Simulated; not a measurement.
`[SiH3][GeH2][SH]` + `C=C(N)S` → `C=C(N)S[SiH3]` + `[SH][GeH3]`  (cleavage of the Si–Ge bond)

Calculated with an electronic-structure code (gas phase, PBE0-D4/def2-TZVP geometries, no zero-point term in ΔE). CCSD(T)/CBS adds triple-zeta CCSD(T) − MP2 to the extrapolated MP2 energy (def2 sets, frozen cores). Functionals use def2-TZVPP. HSE06 is defined as in plane-wave codes. For Ge outer-core shells are correlated without core-valence functions, which leaves a few kJ/mol of doubt a bond. Scalar relativity is left out up to krypton. One conformer a species, not always the lowest.

`[SiH3][GeH2][SH]`:

```xyz
9

Si    0.736    0.970   -1.030
Ge   -0.675   -0.171    0.509
S     0.386   -2.065    1.029
H     2.050    1.244   -0.395
H     0.097    2.256   -1.416
H     0.933    0.135   -2.242
H    -2.046   -0.509   -0.109
H    -0.912    0.649    1.791
H    -0.569   -2.510    1.862
```

`C=C(N)S`:

Cartesian coordinates in Å:
```
C -0.425 -0.941 -0.599
C -0.069 0.168 0.054
N 0.286 0.232 1.389
S -0.106 1.791 -0.652
H -0.327 -1.910 -0.125
H -0.845 -0.903 -1.593
H 1.069 0.833 1.597
H 0.343 -0.663 1.850
H 0.074 1.394 -1.920
```

`C=C(N)S[SiH3]`:

```xyz
12

C     0.086   -1.823    1.119
C     0.146   -0.549    0.734
N     1.300    0.129    0.369
S    -1.334    0.418    0.598
Si   -0.984    1.303   -1.324
H    -0.864   -2.319    1.252
H     0.992   -2.392    1.295
H     1.362    1.071    0.728
H     2.151   -0.394    0.515
H    -2.290    1.919   -1.671
H    -0.615    0.268   -2.320
H     0.050    2.368   -1.296
```

`[SH][GeH3]`:

Cartesian coordinates in Å:
```
S -0.383 -0.047 1.678
Ge 0.125 0.284 -0.462
H -0.455 -1.383 1.566
H -0.998 -0.245 -1.367
H 1.449 -0.412 -0.813
H 0.261 1.804 -0.602
```

**Question.** Is it downhill or uphill in electronic energy at CCSD(T)/CBS, and by how much? (Best estimate.)

**Answer.** The program gave: Downhill: ΔE = -10.2 kcal/mol.

**Question.** What do these levels give: revPBE-D4, PBE, HSE06, LC-ωPBE, HF/def2-SVP, CCSD(T)/def2-TZVPP? (An estimate is asked.)

**Answer.** Computed: revPBE-D4 -9.6, PBE -8.1, HSE06 -8.8, LC-ωPBE -9.6, HF/def2-SVP -11.2, CCSD(T)/def2-TZVPP -10.0 kcal/mol.

**Question.** What do rigid-rotor, harmonic-oscillator terms from PBE0-D4/def2-TZVP frequencies (298.15 K, 1 bar) make of the CCSD(T)/CBS value? (An estimate is asked.)

**Answer.** Computed: ΔZPE = +0.4 kcal/mol, ΔH = -10.2 kcal/mol, ΔS = -16 J/(mol·K), ΔG = -9.0 kcal/mol.

Largest T1 diagnostic among the species: 0.012.

Leaving LDA and LC-ωPBE aside and taking each functional with its dispersion term where it has one, the values, not all of them listed here, spread over 2.5 kcal/mol, from B97M-V to PBE-D4. LDA lies −0.8 kcal/mol from PBE without D4. The D4 term adds −1.0 kcal/mol with B3LYP and −0.5 kcal/mol with PBE0; it sums over pairs of atoms, weighted by their polarisabilities, and B3LYP, whose exchange is more repulsive, gets the larger term. From BLYP to BHLYP (50 % exact exchange), in def2-TZVPP and without D4, ΔE moves by −1.9 kcal/mol.

B3LYP here is the variant with VWN-RPA as its local correlation; programs differ in this.

Wall times of runs on species here (6 to 12 atoms): revPBE-D4/def2-TZVPP single point (4 runs), 1.3 to 2.8 s each; LC-wPBE/def2-TZVPP single point (3 runs), 2.7 to 4.2 s each; PBE0-D4/def2-TZVPP single point (4 runs), 1.6 to 4.4 s each; B97M-V/def2-TZVPP single point (4 runs), 4 to 12 s each; PBE0-D4/def2-TZVP relaxation (4 runs), 8.5 to 30 s each; PBE0-D4/def2-TZVP vibrational analysis (4 runs), 33 s to 2.8 min each. They ran on 2 to 4 threads of various AMD EPYC, Arm Neoverse and Intel Xeon processors (where recorded). Some hosts were shared, so the times are rough. The program was a development build.
